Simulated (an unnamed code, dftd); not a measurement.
System: CH₃Si, charge 0, doublet. CH3Si (SMILES [CH]=[SiH2], doublet).
B3LYP-D3(BJ)/def2-TZVP minimum from the unnamed code:
```xyz
5

C     -1.1588    -0.2310    -0.0465
Si     0.4752     0.0947     0.0191
H     -2.2080    -0.4401    -0.0887
H      1.4943    -0.9666     0.1040
H      1.0136     1.4665    -0.0033
```
Charge 0, spin multiplicity 2.

Property: enthalpy of formation at 298 K (by atomisation, with harmonic B3LYP-D3(BJ) thermal terms and the atoms' measured values of the G2/97 table; no spin-orbit terms), in kcal/mol. Open shells are spin-unrestricted; no spin-orbit coupling. Correlated methods leave the cores frozen. Rows without X2C or -DK are non-relativistic. CBS(X,Y): correlation extrapolated as X^-3, Hartree-Fock from the larger set. A bracket is a step between two methods taken in the basis named. The functionals are non-relativistic, so their misses hold any scalar relativity. Double hybrids freeze cores in their MP2 part. 'core' is core correlation in cc-pwCVTZ (1s frozen past Ne), 'X2C' scalar relativity in cc-pVTZ-DK, both at CCSD(T). For partners of very few electrons the exact lower level stands in for a higher one. The UHF reference of CH3Si ([CH]=[SiH2], doublet) is spin-contaminated (<S^2> up to 0.40 over the pure value in the sets run).

```
level                                                                                        program  enthalpy of formation at 298 K (kcal/mol)  difference against the last row
------------------------------------------------------------------------------------  --------------  -----------------------------------------  -------------------------------
PBE-D4/def2-TZVPD                                                                    unnamed + dftd4                                       96.7                             -3.6
PBE/def2-TZVPD                                                                               unnamed                                       98.2                             -2.1
r2SCAN-D4/def2-TZVPD                                                                 unnamed + dftd4                                       97.0                             -3.3
B3LYP-D4/def2-TZVPD                                                                  unnamed + dftd4                                       99.5                             -0.8
B3LYP/def2-TZVPD                                                                             unnamed                                      102.0                              1.7
B2PLYP-D3(BJ)/def2-TZVPD                                                             unnamed + dftd3                                      105.1                              4.8
CCSD/CBS(cc-pV(T+d)Z,cc-pV(Q+d)Z)                                                            unnamed                                      106.9                              6.6
CCSDT(Q)/cc-pV(T+d)Z                                                                         unnamed                                      111.0                             10.7
CCSD(T)/CBS(cc-pV(T+d)Z,cc-pV(Q+d)Z) + [CCSDT(Q) - CCSD(T)]/cc-pV(D+d)Z + core + X2C         unnamed                                      100.1                             -0.2
CCSD(T)/CBS(cc-pV(T+d)Z,cc-pV(Q+d)Z) + [CCSDT(Q) - CCSD(T)]/cc-pV(T+d)Z + core + X2C         unnamed                                      100.3                              0.0
```
